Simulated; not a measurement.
Program: an electronic-structure code. Geometries: PBE0-D4/def2-TZVP. ΔE: electronic, gas phase. CCSD(T)/CBS adds triple-zeta CCSD(T) − MP2 to the extrapolated MP2 energy (def2 sets, frozen cores). Functionals use def2-TZVPP. B3LYP here is the variant with VWN-RPA as its local correlation; programs differ in this. Each species was taken in one conformer, which may not be the lowest.

`Cl[SiH2][SiH]1CC1` → `[SiH3]/C=C\[SiH2]Cl`  (isomerisation)

```
    level  ΔE (kcal/mol)
r2SCAN-D4           -0.5
 B3LYP-D4           -6.4
```

Task: What does CCSD(T)/CBS give? (Best estimate.)

Result: The calculation gave: -4.9 kcal/mol. The listed levels differ from it by 4.4, -1.5 kcal/mol.

Largest T1 diagnostic among the species: 0.011.

In def2-TZVPP, CCSD(T) changes the Hartree–Fock value by +8.1 kcal/mol (the triples alone add +0.6 kcal/mol) and MP2 changes it by +9.8 kcal/mol.

CCSD(T)/CBS has its own doubt, a few kJ/mol and more with outer-core shells, so smaller differences from it don't rank the levels.

Wall times of runs on species here (12 atoms): PBE0-D4/def2-TZVPP single point (2 runs), 2.2 to 3.7 s each; CCSD(T)/def2-TZVPP single point (2 runs), 53 s to 2.9 min each. They ran on 4 threads of Arm Neoverse V2 or Intel Xeon 6975P-C. The hosts were shared with other jobs. The program was a development build.
